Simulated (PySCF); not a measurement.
**Related systems: OLED host and emitter**

All values: TDA CAM-B3LYP/def2-SVP, gas phase, PySCF SCF with an in-house response code, fitting set def2-universal-JFIT up to Ne and JKFIT beyond, grid level 1 (kernel 0), vertical, one conformer each, geometries GFN2-xTB; core orbitals frozen in the response, virtual orbitals above 1.5 Eh left out. The lowest 6 singlets were sought, and the brightest is taken among them. The runs took about 2 CPU minutes each on shared server CPUs.

```json
{"system": "O=S1(=O)c2ccccc2Sc2cccc(F)c21", "formula": "C12H7FO2S2", "HOMO-LUMO gap / eV": "7.48", "S1 / eV": "4.84", "LUMO / eV": "-0.45", "vertical IP (ΔSCF) / eV": "8.48", "f(S1)": "0.077"}
{"system": "C#Cc1ccc2c(c1)S(=O)(=O)c1ccccc1S2", "formula": "C14H8O2S2", "HOMO-LUMO gap / eV": "7.17", "S1 / eV": "4.71", "LUMO / eV": "-0.56", "vertical IP (ΔSCF) / eV": "8.24", "f(S1)": "0.230"}
{"system": "O=S1(=O)c2ccccc2Sc2c([SiH3])cccc21", "formula": "C12H10O2S2Si", "HOMO-LUMO gap / eV": "7.54", "S1 / eV": "4.87", "LUMO / eV": "-0.40", "vertical IP (ΔSCF) / eV": "8.44", "f(S1)": "0.048"}
```

Hardware used for the timed runs behind this: one thread of Arm Neoverse N1. The machines were shared with other jobs.
